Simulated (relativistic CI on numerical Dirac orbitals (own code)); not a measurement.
**Forbidden lines of Cm LXII**

Computed by Dirac-Coulomb-Breit CI, orbitals from a KLI potential per configuration, QED by a radiative potential, unscaled Slater integrals (own radial code, finite nucleus).

Configuration list (outside the closed core [Ar] 3d10): 4s2.4p5, 4s2.4p4.4d, 4s.4p6, 4s2.4p4.4f, 4s.4p5.4d, 4s.4p5.4f, 4s2.4p3.4d.4f, 4s.4p4.4d2, 4p6.4d, 4p6.4f, 4s.4p4.4f2, 4p5.4d.4f, 4s2.4p4.5s, 4s2.4p3.4f.5s, 4s2.4p4.5p, 4s.4p4.4d.5s, 4p6.5s, 4s2.4p4.5d, 4s.4p5.5s, 4s2.4p4.5f, 4s.4p5.5p, 4s2.4p4.5g, 4p5.4f.5s, 4s.4p5.5d, 4s2.4p4.6s, 4s.4p5.5f, 4s.4p5.5g, 4s2.4p3.4d2, 4s2.4p2.4d3, 4s2.4p2.4d2.4f, 4s.4p3.4d3, 4s.4p3.4d2.4f, 4s2.4p2.4d2.5s, 4p5.4d2, 4p4.4d3, 4p4.4d2.4f, 4p4.4d2.5s, 4p5.4d.5s, 4p4.4d.4f.5s, 4p4.4d.5s2, 4s2.4p3.5s2, 4s2.4p2.4d.5s2, 4s2.4p2.4f.5s2, 4s.4p3.4d.5s2, 4s.4p3.4f.5s2. Double excitations out of closed p, d and f shells are left out; levels of such configurations are missing from the list, as are those of other unlisted configurations, and high levels can miss mixing partners. These lack a partner that the ground configuration has and come out too high: 4s2.4p4.5p, 4s2.4p4.5d, 4s.4p5.5s, 4s2.4p4.5f, 4s.4p5.5p.

```tsv
λ vac (Å)	Lower	Upper	Type	A (s⁻¹)	log gf
31.117	4s2.4p4.4d 4D_7/2 [63]	4s2.4p4.4d 2D_5/2 [303]	M1	4.11e+08	-3.45
31.130	4s2.4p4.4d 2F_7/2 [7]	4s2.4p4.4d 2F_7/2 [68]	M1	4.85e+07	-4.25
31.245	4s2.4p4.4d 4F_9/2 [8]	4s2.4p4.4d 2F_7/2 [68]	E2	1.62e+07	-4.72
31.245	4s2.4p4.4d 4F_9/2 [8]	4s2.4p4.4d 2F_7/2 [68]	M1	1.72e+08	-3.70
31.797	4s2.4p4.4d 4D_3/2 [2]	4s2.4p4.4d 2G_7/2 [46]	E2	9.30e+06	-4.95
31.842	4s2.4p4.4d 2F_5/2 [66]	4s2.4p4.4d 2D_5/2 [303]	M1	2.60e+08	-3.63
31.932	4s2.4p4.4d 2F_7/2 [7]	4s2.4p4.4d 2F_5/2 [66]	M1	3.15e+08	-3.54
31.934	4s2.4p4.4d 2F_7/2 [7]	4s2.4p4.4d 2G_9/2 [65]	E2	2.29e+07	-4.46
31.934	4s2.4p4.4d 2F_7/2 [7]	4s2.4p4.4d 2G_9/2 [65]	M1	4.60e+07	-4.15
32.054	4s2.4p4.4d 4F_9/2 [8]	4s2.4p4.4d 2G_9/2 [65]	E2	3.30e+07	-4.29
32.054	4s2.4p4.4d 4F_9/2 [8]	4s2.4p4.4d 2G_9/2 [65]	M1	2.01e+08	-3.51
32.205	4s2.4p4.4d 4D_5/2 [3]	4s2.4p4.4d 2G_7/2 [46]	E2	1.98e+07	-4.61
32.205	4s2.4p4.4d 4D_5/2 [3]	4s2.4p4.4d 2G_7/2 [46]	M1	3.41e+07	-4.37
32.302	4s2.4p5 2P°_3/2 [1]	4s2.4p5 2P°_1/2 [13]	E2	8.65e+07	-4.57
32.302	4s2.4p5 2P°_3/2 [1]	4s2.4p5 2P°_1/2 [13]	M1	4.90e+08	-3.81
32.383	4s2.4p4.4d 2F_7/2 [5]	4s2.4p4.4d 2G_7/2 [46]	E2	3.63e+07	-4.34
32.383	4s2.4p4.4d 2F_7/2 [5]	4s2.4p4.4d 2G_7/2 [46]	M1	2.07e+08	-3.58
32.567	4s2.4p4.4d 2P_1/2 [9]	4s2.4p4.4d 2F_5/2 [66]	E2	1.77e+07	-4.77
32.586	4s2.4p3.4d2 2H°_11/2 [26]	4s2.4p3.4d2 2I°_13/2 [183]	E2	3.41e+07	-4.12
32.586	4s2.4p3.4d2 2H°_11/2 [26]	4s2.4p3.4d2 2I°_13/2 [183]	M1	7.78e+07	-3.76
32.696	4s2.4p4.4d 2F_7/2 [7]	4s2.4p4.4d 4D_7/2 [63]	M1	1.49e+08	-3.72
32.822	4s2.4p4.4d 4F_9/2 [8]	4s2.4p4.4d 4D_7/2 [63]	E2	3.08e+07	-4.40
32.822	4s2.4p4.4d 4F_9/2 [8]	4s2.4p4.4d 4D_7/2 [63]	M1	1.95e+08	-3.60
32.834	4s2.4p4.4d 2D_5/2 [10]	4s2.4p4.4d 2F_7/2 [68]	E2	3.23e+07	-4.38
32.834	4s2.4p4.4d 2D_5/2 [10]	4s2.4p4.4d 2F_7/2 [68]	M1	5.15e+07	-4.18
33.664	4s2.4p3.4d2 4G°_11/2 [51]	4s2.4p3.4d2 4H°_13/2 [253]	M1	6.46e+07	-3.81
33.727	4s2.4p4.4d 2D_5/2 [10]	4s2.4p4.4d 2F_5/2 [66]	M1	1.71e+08	-3.76
34.087	4s2.4p4.4d 2P_3/2 [11]	4s2.4p4.4d 2D_5/2 [67]	M1	1.41e+08	-3.83
34.581	4s2.4p4.4d 2D_5/2 [10]	4s2.4p4.4d 4D_7/2 [63]	M1	4.12e+07	-4.23
35.871	4s2.4p4.4d 2D_5/2 [12]	4s2.4p4.4d 4D_7/2 [63]	M1	1.29e+08	-3.70
```

Terms are leading LS components. Brackets give the number of a level in order of energy, since labels repeat. The list gives strong lines, with weight on those to low levels, among the lowest 400 of 9444 levels, so that lines to higher ones, which can be the strongest, are missing. Levels whose partners in the same complex of configurations lie outside the list can be far off, and so can their lines. Rates are taken at the computed energies, electric ones in the length gauge.

At this charge energies of transitions that change n are usually good to better than 1 %, and those within a shell (Δn = 0) to a few per cent.

LS names give the leading component of a level, which can be under half, so a name can repeat, a term be missing and a line seem to break the LS rules.

The calculation behind this took 15 s of wall time on one thread of AMD EPYC 7R13 (Zen 3). The host was shared, so the time is rough.
